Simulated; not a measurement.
Polarisabilities and homonuclear dispersion coefficients (atomic units). Level of theory: scalar-relativistic Kohn-Sham, LDA (Slater exchange, Perdew-Wang correlation), spin-polarised, spherical densities, finite nucleus; open shells are filled with parallel spins first (spin-orbit coupling, left out, can overturn this in heavy ions); Fermi nuclear charge, rms radius of each element as measured or else 0.836 A^(1/3) + 0.57 fm (a radial shooting solver on a logarithmic mesh with Libxc functionals). Response by self-consistent Sternheimer equations with the Hartree and adiabatic LDA kernel, the relativistic mass of each level held fixed and spin-orbit coupling left out. For heavy and open-shell atoms this level of theory can miss by tens of per cent. "Uncoupled" leaves out the induced potential. Quadrupole and octupole values are given only where no p, d or f shell is open.

species,configuration,alpha1 (bohr^3),"alpha1, uncoupled",alpha2 (bohr^5),alpha3 (bohr^7),C6,C8,recommended alpha1
Hs+,[Rn] 5f14 6d5 7s2,27.98,55.11,-,-,300.7,-,-
Cf+,[Rn] 5f10 7s1,49.11,84.43,-,-,438.5,-,-
Fm,[Rn] 5f12 7s2,109.3,194.2,-,-,1503,-,113 +/- 20
Yb2+,[Xe] 4f14,7.766,19.71,19.40,244.9,37.17,524.4,-
Cs3+,[Kr] 4d10 5s2 5p4,8.831,14.92,-,-,54.35,-,-
Rb,[Kr] 5s1,280.2,327.2,7211,232500,3894,562600,319.8 +/- 0.3

Recommended values: Schwerdtfeger and Nagle, table of static dipole polarisabilities (2023 update), measured or computed.

Timing: 6 timed runs behind this took 1.9 to 4.6 s of wall time each (median 3.6 s), on one thread (processor not recorded).
